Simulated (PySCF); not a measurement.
An unknown is described by computed data only.

Elements present: C, Cl, H, O and Si. Monoisotopic mass: 145.9955 u.

* Dipole: 2.38 D [B3LYP/def2-SVPD]
* UV, strongest line: among the 8 lowest singlet transitions: S7 at 6.13 eV (202 nm, f = 0.035) [TDDFT B3LYP/def2-SVPD]
* Rotational structure: rotational constants A, B, C: 2.780, 0.639, 0.535 GHz [GFN2-xTB]
* Polarisability: 101.3 au [B3LYP/def2-SVPD]
* 13C NMR: chemical shifts (computed TMS as zero) by class: 241.0 (1 C), 84.8 (1 C), 80.9 (1 C), 44.2 (1 C), 28.8 (1 C) ppm [GIAO PBE0/pcSseg-1]
* NMR, other nuclei: isotropic shieldings of nuclei other than C and H, by class: -507 (1 O), 410 (1 Si), 952 (1 Cl) ppm [GIAO PBE0/pcSseg-1]
* UV, first state: lowest singlet excitation: 3.47 eV (358 nm, f = 0.001) [TDDFT B3LYP/def2-SVPD]
* Triplet: lowest triplet excitation (Tamm–Dancoff): 2.85 eV [TDA B3LYP/def2-SVPD]

The electronic properties come from PySCF, for the isolated species, density fitting. Levels stand in brackets. The structure is a single GFN2-xTB conformer in the gas phase; no vibrational or solvent corrections. Each NMR value is the plain mean over a class of atoms that symmetry, rotation or inversion makes alike.

Q: Which formula fits the mass and the elements?

A: C5H7ClOSi (calculated 145.9955). No other formula that holds each of these elements comes within 0.0003 u with a fitting electron parity and a possible valence count.

Q: Give a SMILES that accounts for the data.

A: Numbering: `[CH:1]#[C:2][CH2:3][C:4](=[O:5])[SiH2:6][CH2:7][Cl:8]`. Its formula, C5H7ClOSi, gives 3 degrees of unsaturation: 0 rings and 3 π bonds in the structure found. 5 carbons fall into 5 classes; from least to most shielded: carbonyl carbon [C4] (241.0 ppm), terminal alkyne carbon [C1] (84.8 ppm), alkyne carbon [C2] (80.9 ppm), sp3 carbon next to a carbonyl [C3] (44.2 ppm), sp3 C–Cl carbon [C7] (28.8 ppm). The other shieldings belong to: -507 ppm, carbonyl oxygen [O5]; 410 ppm, SiH2 silicon [Si6]; 952 ppm, alkyl chlorine [Cl8]. S1 is mainly HOMO→LUMO (weight 0.97); the largest Löwdin shares of the orbital it empties are 0.43 on the carbonyl oxygen, 0.16 on the carbonyl carbon, 0.11 on the SiH2 silicon and 0.10 on the sp3 carbon next to a carbonyl, of the orbital it fills 0.38 on the carbonyl carbon, 0.33 on the carbonyl oxygen, 0.09 on the SiH2 silicon and 0.07 on the sp3 carbon next to a carbonyl. The optimised geometry has point group C1 and is an asymmetric top. Structure: `C#CCC(=O)[SiH2]CCl`. Computed isomers that give other values at the same levels: `C=CO[Si@@H](Cl)C#CC` (rotational constant A: 2.261 GHz; this holds for the one conformer computed). The assignments are read from this structure; whether some other isomer fits the data as well wasn't checked.

The values belong to the conformer `[CH:1]#[C:2][CH2:3][C:4](=[O:5])[SiH2:6][CH2:7][Cl:8]`: C2–C3–C4–O5 -140°, C3–C4–Si6–C7 163°, C4–Si6–C7–Cl8 180°.

Wall time of the runs with 15 atoms in the input: TDDFT PBE0/def2-SVPD, 42 s on one thread of Arm Neoverse V1; PBE0/pcSseg-1 NMR shielding, 51 s on one thread of Arm Neoverse N1; TDDFT B3LYP/def2-SVPD, 94 s on one thread of Arm Neoverse N1. The times give a sense of scale, and aren't a controlled comparison. The hosts were shared with other jobs, which can slow a run.
